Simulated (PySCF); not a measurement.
Delta-SCF ions had no search for a lower state. Excitations are Tamm–Dancoff values on a coarser integration grid. The basis has no diffuse functions, so Rydberg states are missing or too high.

## C4H6N2, SMILES `c1c[nH]cc1N` (charge 0, multiplicity 1)

These are PBE0-D4/def2-TZVP in PySCF values and carry that method's errors.

| Property | Result |
|---|---|
| HOMO | -5.26 eV |
| dipole moment | 1.79 D |
| HOMO–LUMO gap | 6.49 eV |
| LUMO | 1.23 eV |
| S1 excitation (TDA) | 5.32 eV |
| S1 oscillator strength | 0.001 |
| brightest of the four lowest singlets (TDA) | 5.83 eV |
| T1 excitation (TDA) | 4.10 eV |
| S1–T1 gap (TDA) | 1.22 eV |
| vertical ionisation energy (Delta-SCF) | 7.31 eV |
| total energy | -7219.76 eV |
| cost | about 7 core-minutes (a rough figure) |

```xyz
12

N     -2.0398    -0.2406    -0.2388
C     -0.6572    -0.0903    -0.0820
C      0.0971     1.0457    -0.4733
C      1.4185     0.7668    -0.2240
N      1.4923    -0.4837     0.2931
C      0.2336    -1.0243     0.3927
H     -2.4270    -0.9568     0.3570
H     -2.5400     0.6233    -0.0916
H     -0.2898     1.9588    -0.8994
H      2.3009     1.3663    -0.3787
H      2.3373    -0.9465     0.5686
H      0.0743    -2.0188     0.7764
```
Charge 0, spin multiplicity 1.
